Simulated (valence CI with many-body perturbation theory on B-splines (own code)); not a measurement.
Forbidden lines of Db XCI

Computed by valence CI with perturbative core correlation (CI+MBPT): five valence electrons over a frozen Dirac-Fock core [Ne], a basis of 11 s, 11 p, 10 d, 8 f, 5 g, 2 h functions for each j, with the one-electron correlation potential Σ1, the two-electron term Σ2, the three-electron term Σ3, Breit, model QED; selected CI, second order for the rest, scaled by the run's own slope (own B-spline code, finite nucleus).

The last digits are not significant, and no measured levels were compared; by estimate large intervals hold to a few tenths of a per cent, small ones and those within an open d or f shell to about a per cent. Among the levels kept, up to 3800 cm⁻¹ of a level comes from second order outside the variational space, and about a tenth of that is noise between levels of different J, which matters for small intervals.

Lines 1 to 50 of 54 in falling wavelength, among levels below 403.04 Ry, chosen from the decays that carry over 1 % of a level's rate. Wavelengths and rates use the calculated energies. Electric multipoles are in the length gauge, E1 and E2 with the static RPA response of the core. Weak lines are less certain than strong ones. Lines between different terms over intervals too small for the method are left out, as are lines whose strength nearly cancels.

Levels are named by their leading jj configuration (3d3/2^4 stands for four electrons in 3d with j = 3/2), which in mixed levels can hold well under half, so a name can repeat and another be missing. Letters in brackets count levels of one name in rising energy.

```csv
λ vac (Å),Upper,Lower,Type,A (s⁻¹),Branch %
30.43,(3s^2 3p1/2 3p3/2 3d5/2) J=9/2,(3s^2 3p1/2 3p3/2 3d3/2) J=7/2,M1,3.78e+08,8.1
6.129,(3s^2 3p3/2^2 3d5/2) J=7/2,(3s^2 3p1/2 3p3/2 3d5/2) J=7/2 [b],M1,6.39e+09,3.2
6.124,(3s^2 3p3/2^2 3d5/2) J=9/2,(3s^2 3p1/2 3p3/2 3d5/2) J=7/2 [b],M1,2.07e+10,11.1
6.123,(3s^2 3p1/2 3p3/2 3d5/2) J=7/2 [a],(3s^2 3p1/2^2 3d5/2) J=5/2,M1,4.21e+10,85.4
6.123,(3s^2 3p1/2 3p3/2 3d5/2) J=7/2 [a],(3s^2 3p1/2^2 3d5/2) J=5/2,E2,5.59e+08,1.1
6.104,(3s^2 3p3/2^2 3d5/2) J=9/2,(3s^2 3p1/2 3p3/2 3d5/2) J=5/2 [b],E2,1.98e+09,1.1
6.070,(3s^2 3p1/2 3p3/2 3d5/2) J=9/2,(3s^2 3p1/2^2 3d5/2) J=5/2,E2,4.28e+09,91.7
6.059,(3s^2 3p1/2 3p3/2 3d3/2) J=5/2 [a],(3s^2 3p1/2^2 3d3/2) J=3/2,M1,2.37e+10,33.4
6.059,(3s^2 3p1/2 3p3/2 3d3/2) J=5/2 [a],(3s^2 3p1/2^2 3d3/2) J=3/2,E2,2.07e+09,2.9
6.058,(3s^2 3p1/2 3p3/2 3d5/2) J=3/2 [a],(3s^2 3p1/2^2 3d5/2) J=5/2,M1,2.52e+10,1.5
6.042,(3s^2 3p1/2 3p3/2 3d5/2) J=5/2 [a],(3s^2 3p1/2^2 3d5/2) J=5/2,M1,2.69e+10,1.8
6.040,(3s^2 3p3/2^2 3d5/2) J=7/2,(3s^2 3p1/2 3p3/2 3d5/2) J=5/2 [a],M1,3.48e+10,17.2
6.037,(3s^2 3p1/2 3p3/2^2) J=3/2,(3s^2 3p1/2^2 3p3/2) J=3/2,M1,7.20e+10,96.8
6.037,(3s^2 3p1/2 3p3/2^2) J=3/2,(3s^2 3p1/2^2 3p3/2) J=3/2,E2,2.30e+09,3.1
6.035,(3s^2 3p3/2^2 3d5/2) J=5/2 [a],(3s^2 3p1/2 3p3/2 3d5/2) J=1/2,E2,2.12e+09,1.2
6.030,(3s^2 3p1/2 3p3/2 3d3/2) J=1/2 [b],(3s^2 3p1/2^2 3d3/2) J=3/2,M1,2.95e+10,1.0
6.025,(3s^2 3p3/2^2 3d5/2) J=5/2 [a],(3s^2 3p1/2 3p3/2 3d5/2) J=3/2 [b],M1,2.60e+10,14.8
6.025,(3s^2 3p3/2^2 3d5/2) J=5/2 [a],(3s^2 3p1/2 3p3/2 3d5/2) J=3/2 [b],E2,2.17e+09,1.2
6.025,(3s^2 3p3/2^2 3d5/2) J=7/2,(3s^2 3p1/2 3p3/2 3d5/2) J=3/2 [a],E2,3.00e+09,1.5
6.020,(3s^2 3p3/2^3) J=3/2,(3s^2 3p1/2 3p3/2^2) J=1/2,M1,1.80e+10,5.5
6.012,(3s^2 3p3/2^2 3d5/2) J=7/2,(3s^2 3p1/2 3p3/2 3d5/2) J=9/2,M1,8.43e+09,4.2
6.012,(3s^2 3p3/2^2 3d5/2) J=7/2,(3s^2 3p1/2 3p3/2 3d5/2) J=9/2,E2,3.84e+09,1.9
6.009,(3s^2 3p1/2 3p3/2 3d3/2) J=7/2,(3s^2 3p1/2^2 3d3/2) J=3/2,E2,4.83e+09,41.9
6.008,(3s^2 3p3/2^2 3d5/2) J=9/2,(3s^2 3p1/2 3p3/2 3d5/2) J=9/2,M1,2.97e+10,16.0
6.008,(3s^2 3p3/2^2 3d5/2) J=9/2,(3s^2 3p1/2 3p3/2 3d5/2) J=9/2,E2,4.29e+09,2.3
5.991,(3s^2 3p1/2 3p3/2^2) J=5/2,(3s^2 3p1/2^2 3p3/2) J=3/2,M1,1.20e+10,24.6
5.991,(3s^2 3p1/2 3p3/2^2) J=5/2,(3s^2 3p1/2^2 3p3/2) J=3/2,E2,8.17e+09,16.7
5.967,(3s^2 3p3/2^2 3d5/2) J=1/2,(3s^2 3p1/2 3p3/2 3d5/2) J=3/2 [a],M1,6.52e+10,4.9
5.961,(3s^2 3p3/2^2 3d5/2) J=7/2,(3s^2 3p1/2 3p3/2 3d5/2) J=7/2 [a],M1,2.30e+10,11.4
5.956,(3s^2 3p3/2^2 3d5/2) J=9/2,(3s^2 3p1/2 3p3/2 3d5/2) J=7/2 [a],M1,2.27e+10,12.2
5.956,(3s^2 3p3/2^2 3d5/2) J=9/2,(3s^2 3p1/2 3p3/2 3d5/2) J=7/2 [a],E2,3.58e+09,1.9
5.947,(3s^2 3p3/2^3) J=3/2,(3s^2 3p1/2 3p3/2^2) J=5/2,M1,1.86e+10,5.7
5.947,(3s^2 3p3/2^3) J=3/2,(3s^2 3p1/2 3p3/2^2) J=5/2,E2,1.27e+10,3.9
5.918,(3s^2 3p1/2 3p3/2^2) J=1/2,(3s^2 3p1/2^2 3p3/2) J=3/2,M1,3.74e+10,80.8
5.918,(3s^2 3p1/2 3p3/2^2) J=1/2,(3s^2 3p1/2^2 3p3/2) J=3/2,E2,6.14e+09,13.3
5.903,(3s^2 3p3/2^3) J=3/2,(3s^2 3p1/2 3p3/2^2) J=3/2,M1,7.47e+10,22.7
5.899,(3s^2 3p3/2^2 3d5/2) J=5/2 [a],(3s^2 3p1/2 3p3/2 3d5/2) J=5/2 [a],M1,4.83e+09,2.8
5.884,(3s^2 3p3/2^2 3d5/2) J=5/2 [a],(3s^2 3p1/2 3p3/2 3d5/2) J=3/2 [a],M1,5.92e+09,3.4
5.872,(3s^2 3p3/2^2 3d5/2) J=5/2 [a],(3s^2 3p1/2 3p3/2 3d5/2) J=9/2,E2,5.82e+09,3.3
5.823,(3s^2 3p3/2^2 3d5/2) J=5/2 [a],(3s^2 3p1/2 3p3/2 3d5/2) J=7/2 [a],M1,3.89e+10,22.2
4.548,(3s 3p1/2^2 3p3/2 3d3/2) J=5/2 [a],(3s^2 3p1/2^2 3p3/2) J=3/2,E2,8.66e+09,2.4
4.528,(3s 3p1/2^2 3d3/2^2) J=3/2,(3s^2 3p1/2^2 3d3/2) J=3/2,E2,7.58e+09,3.9
4.518,(3s 3p1/2^2 3p3/2 3d3/2) J=7/2,(3s^2 3p1/2^2 3p3/2) J=3/2,E2,1.40e+10,5.3
4.501,(3s 3p1/2^2 3d3/2^2) J=5/2,(3s^2 3p1/2^2 3d3/2) J=3/2,E2,2.88e+10,10.4
4.444,(3s 3p1/2^2 3d3/2^2) J=1/2,(3s^2 3p1/2^2 3d3/2) J=3/2,E2,2.14e+10,9.2
3.884,(3s 3p1/2^2 3d3/2 3d5/2) J=5/2 [b],(3s^2 3p1/2^2 3d3/2) J=3/2,E2,4.56e+10,2.0
3.882,(3s 3p1/2^2 3d5/2^2) J=7/2,(3s^2 3p1/2^2 3d5/2) J=5/2,E2,9.53e+10,2.3
3.874,(3s 3p1/2^2 3d3/2 3d5/2) J=7/2 [b],(3s^2 3p1/2^2 3d3/2) J=3/2,E2,5.45e+10,2.4
3.870,(3s 3p1/2^2 3d5/2^2) J=3/2,(3s^2 3p1/2^2 3d5/2) J=5/2,E2,7.98e+10,1.8
3.867,(3s 3p1/2^2 3d3/2 3d5/2) J=3/2 [b],(3s^2 3p1/2^2 3d3/2) J=3/2,E2,5.45e+10,2.3
```

The calculation behind this took 2 min of wall time on one thread of Arm Neoverse V2. The host was shared with other jobs, which can slow a run.
